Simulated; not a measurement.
Someone meant to run SVWN5/cc-pVDZ on ClCu (SMILES [Cl][Cu]), singlet, geometry from GFN2-xTB (such geometries of metal compounds can be far from the true shape).

Here is a job for the program.
Input:
```yaml
crystal:
  periodic: [false, false, false]
  atoms:
    - {symbol: Cu, position_ang: [-0.00000000, -0.00000000, -0.75781346]}
    - {symbol: Cl, position_ang: [0.00000000, 0.00000000, 1.29274060]}
basis:
  gaussian:
    orbitals: cc-pVDZ
hamiltonian:
  xc: {name: SVWN5}
total_charge: 1
```

What the program printed (banner, timings and long lists left out):

```
Functional definition: SVWN5
802 factors; their error is unknown
mean field evaluation 1: about -57015.1414 eV, gradient 1.7e2 eV
mean field evaluation 2: about -56120.8064 eV, gradient 5.4e2 eV
mean field evaluation 4: about -57015.3799 eV, gradient 9.6e1 eV
mean field evaluation 8: about -57040.2017 eV, gradient 3.8e0 eV
mean field evaluation 16: about -57015.1402 eV, gradient 1.7e2 eV
mean field evaluation 32: about -57020.7396 eV, gradient 3.6e1 eV
mean field evaluation 64: about -57040.1347 eV, gradient 8.1e0 eV
mean field evaluation 96: about -56934.4143 eV, gradient 3.0e2 eV
mean field evaluation 128: about -57037.5153 eV, gradient 6.1e-3 eV
mean field evaluation 160: about -57033.9751 eV, gradient 4.9e1 eV
mean field evaluation 192: about -57040.1994 eV, gradient 3.7e-4 eV
mean field evaluation 224: about -57037.4335 eV, gradient 2.2e1 eV
mean field evaluation 256: about -56963.0632 eV, gradient 1.1e2 eV
mean field -57040.19938990 eV, -2096.1886643429 hartree, gradient 5.0e-7 eV, S^2 0.750000; 17 other end points of the search recorded, 0 dependent functions left out
reference -57040.19942592 eV, -2096.1886656667 hartree; 23, 22 occupied and 38, 39 virtual orbitals, 802 factors
Total energy: -57040.19942592 eV, -2096.1886656667 hartree
```

**Question.** Diagnose this run.

**Answer.** The charge was typed as 1. The run ends without an error, but with the wrong result: -2096.18867 Eh against -2096.56264 Eh for the correct input (234.7 kcal/mol). Signs: <S^2> 0.75 in place of 0.00. Mend: total_charge 0.
```diff
   xc: {name: SVWN5}
-total_charge: 1
```
